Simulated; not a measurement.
Species: C$_{3}$H$_{7}$N, SMILES `C/C=C\N` (charge 0, multiplicity 1).

### Question
Give a relaxed geometry from PBE0-D3(BJ)/def2-TZVP.

### Answer
One answer among several that fit: the end point of this relaxation (other conformers can exist; outside a Z-matrix the atoms follow the SMILES, hydrogens last).
Z-matrix (Å, degrees):
```
C
C 1 1.3345
H 1 1.0834 2 117.07
H 2 1.0853 1 119.54 3 1.37
N 2 1.3858 4 113.68 1 176.58
H 5 1.0066 2 115.15 4 33.73
H 5 1.0080 6 112.02 2 -134.72
C 1 1.4931 3 117.83 2 -178.45
H 8 1.0923 1 111.12 3 -33.16
H 8 1.0951 9 106.86 1 122.82
H 8 1.0963 9 106.99 10 114.27
```
